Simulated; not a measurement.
The numbers below are computed, except where a source is named.
Species: the californium ion Cf+. Configuration: [Rn] 5f8 7s1 7p2 (not the ground configuration).

Code: a radial shooting solver on a logarithmic mesh with Libxc functionals. Model: scalar-relativistic Kohn-Sham, LDA (Slater exchange, Perdew-Wang correlation), spin-unpolarised, spherical densities, finite nucleus; Fermi nuclear charge, rms radius 5.84 fm (estimated from 0.836 A^(1/3) + 0.57 fm).

Energy parts (hartree):
part                       energy
total                 -32895.9950
kinetic                39750.4623
electron-nucleus      -84193.3534
Hartree                12059.9536
exchange-correlation    -513.0574

Orbitals (lengths in bohr, moments of r in powers of bohr):
orbital,occ.,eigenvalue (hartree),<r>
1s,2,-4976.290,0.01241
2s,2,-954.5304,0.05202
2p,6,-774.9468,0.04937
3s,2,-246.4716,0.1344
3p,6,-197.3413,0.1401
3d,10,-158.6547,0.1279
4s,2,-65.66035,0.2891
4p,6,-49.64561,0.3142
4d,10,-34.92969,0.3248
4f,14,-19.84891,0.3156
5s,2,-15.64690,0.5886
5p,6,-10.51822,0.6657
5d,10,-5.51389,0.7693
6s,2,-2.82085,1.273
6p,6,-1.56494,1.571
5f,8,-0.94232,1.091
7s,1,-0.52182,3.109
7p,2,-0.29780,4.116

The highest occupied level is 7p at -8.104 eV. The electron density at the nucleus is 1.144e+07 e/bohr^3 (large components only). Summed over all electrons, <r^2> = 94.84 bohr^2, which gives a Langevin (diamagnetic) susceptibility term of -75.1 x 10^-6 cm^3/mol.

Time and hardware: the run behind this needed 0.23 s (wall time) on one thread (processor not recorded).
